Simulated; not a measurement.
Reactions of `[BH2][Zn][SiH3]`.

Gas-phase electronic energies from the program, PBE0-D4/def2-TZVP geometries. CCSD(T)/CBS is the MP2 limit (def2-TZVPP, def2-QZVPP) plus CCSD(T) − MP2 in def2-TZVPP, frozen cores. This one scheme is used for every species, atoms too. No spin–orbit coupling; open shells (•) take unrestricted orbitals. Spin–orbit coupling would lower the free atoms: a little for B, Si. Bonds to Zn are less sure, by a few kJ/mol each and by 10 to 20 or more in all where they break to atoms, as the def2 sets lack core-valence functions. Scalar relativity is left out up to krypton. One conformer a species, not always the lowest.

Order these by ΔE at CCSD(T)/CBS, lowest first. (Estimate.)
A. `[BH2][Zn][SiH3]` → B• + 5 H• + Si• + Zn (atom)
B. `[BH2][Zn][SiH3]` + `[SiH3]S` → `[BH2][Zn][S][SiH3]` + SiH₄
C. `[BH2][Zn][SiH3]` + NH₃ → `[BH2][Zn][NH2]` + SiH₄
D. `[BH2][Zn][SiH3]` + CH₃NH₂ → `N[CH2][Zn][SiH3]` + BH₃
E. `[BH2][Zn][SiH3]` + H₂O → `[BH2][Zn][OH]` + SiH₄
F. `[BH2][Zn][SiH3]` + `CC` → `[BH2][Zn][CH2]C` + SiH₄
G. `[BH2][Zn][SiH3]` + HCl → `[SiH3][Zn][Cl]` + BH₃
H. `[BH2][Zn][SiH3]` + H–F → `[BH2][Zn][F]` + SiH₄

G (-177.9 kJ/mol), B (-103.3 kJ/mol), H (-78.9 kJ/mol), E (-37.7 kJ/mol), C (-7.0 kJ/mol), D (+20.5 kJ/mol), F (+53.8 kJ/mol), A (+2023.6 kJ/mol).

Largest T1 diagnostic: 0.017, for Zn (atom).

Wall-clock times of runs on species here (2 to 11 atoms): CCSD(T)/def2-TZVPP single point (9 runs), 0.25 to 8 s each on 2 threads; PBE0-D4/def2-TZVP vibrational analysis (16 runs), 0.8 s to 1.9 min each on 2 to 4 threads. They ran on various AMD EPYC and Arm Neoverse processors (where recorded). Some hosts were shared with other jobs. The program was a development build.
